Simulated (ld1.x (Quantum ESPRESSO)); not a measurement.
## Plane-wave convergence, TM potential for Ra

ld1.x (Quantum ESPRESSO) 7.5 input, shortened:

```
&input
   title='Ra', zed=88., rel=1, dft='PBESOL', iswitch=3,
   config='[Rn] 6d0 7s1.5 7p0.5'
 /
 &inputp
   pseudotype=2, tm=.true., lloc=-1, rcloc=2.25,
   nlcc=.true., rcore=2.00
 /
3
6S  1  0   2.00   0.00  2.35  2.35  0.0
6P  2  1   6.00   0.00  3.05  3.05  0.0
6D  3  2   0.00   0.00  4.20  4.20  0.0
 &test
   configts(1)='6s2 6p6 6d0 7s1.5 7p0.5'
 /
```

Occupied shells without a wave of their own: 7p, 7s. They enter only through the test configuration that unscreens the potential, and ld1.x also counts them in the model core charge.

The pseudo-atom Hamiltonian at the reference potential is diagonalised in spherical Bessel functions j_l(qr) that vanish at 20 bohr, with q² up to the cutoff. All-electron valence levels (Ry): 6s -2.6273, 7s -0.2717, 6p -1.2713, 7p -0.0974, 6d -0.1316.

How do the lowest levels (Ry) of each channel move with the cutoff, and are there ghosts?

```json
{"cutoff (Ry)": "8", "s #1": "-2.5619", "s #2": "-0.2819", "s #3": "-0.0167", "p #1": "-1.2697", "p #2": "-0.0997", "d #1": "-0.1315", "f #1": "0.0684", "Σ f·Δε (mRy)": "150.7"}
{"cutoff (Ry)": "12", "s #1": "-2.6132", "s #2": "-0.2835", "s #3": "-0.0168", "p #1": "-1.2705", "p #2": "-0.0999", "d #1": "-0.1316", "f #1": "0.0684", "Σ f·Δε (mRy)": "40.9"}
{"cutoff (Ry)": "18", "s #1": "-2.6205", "s #2": "-0.2842", "s #3": "-0.0171", "p #1": "-1.2713", "p #2": "-0.1000", "d #1": "-0.1316", "f #1": "0.0684", "Σ f·Δε (mRy)": "20.5"}
{"cutoff (Ry)": "25", "s #1": "-2.6237", "s #2": "-0.2868", "s #3": "-0.0178", "p #1": "-1.2713", "p #2": "-0.1001", "d #1": "-0.1316", "f #1": "0.0684", "Σ f·Δε (mRy)": "10.0"}
{"cutoff (Ry)": "35", "s #1": "-2.6270", "s #2": "-0.2886", "s #3": "-0.0183", "p #1": "-1.2713", "p #2": "-0.1001", "d #1": "-0.1316", "f #1": "0.0684", "Σ f·Δε (mRy)": "0.8"}
{"cutoff (Ry)": "45", "s #1": "-2.6271", "s #2": "-0.2887", "s #3": "-0.0183", "p #1": "-1.2713", "p #2": "-0.1001", "d #1": "-0.1316", "f #1": "0.0684", "Σ f·Δε (mRy)": "0.5"}
{"cutoff (Ry)": "400", "s #1": "-2.6273", "s #2": "-0.2887", "s #3": "-0.0183", "p #1": "-1.2713", "p #2": "-0.1001", "d #1": "-0.1316", "f #1": "0.0684", "Σ f·Δε (mRy)": "0.0"}
```

Result: no extra level below or beside the all-electron valence levels (s, p, d, f tested); 10 mRy is reached at 30 Ry and 1 mRy at 35 Ry.

ld1.x takes every shell without a wave as core, so the model core holds the 7p, 7s electrons as well and exchange and correlation see them twice. This cancels in the reference configuration, but the file is broken for other ones, and its errors say nothing about a proper core correction. Its largest configuration-test error is -1317 meV.

Run time: the run behind this took 9.7 s of wall time on one thread (processor not recorded).
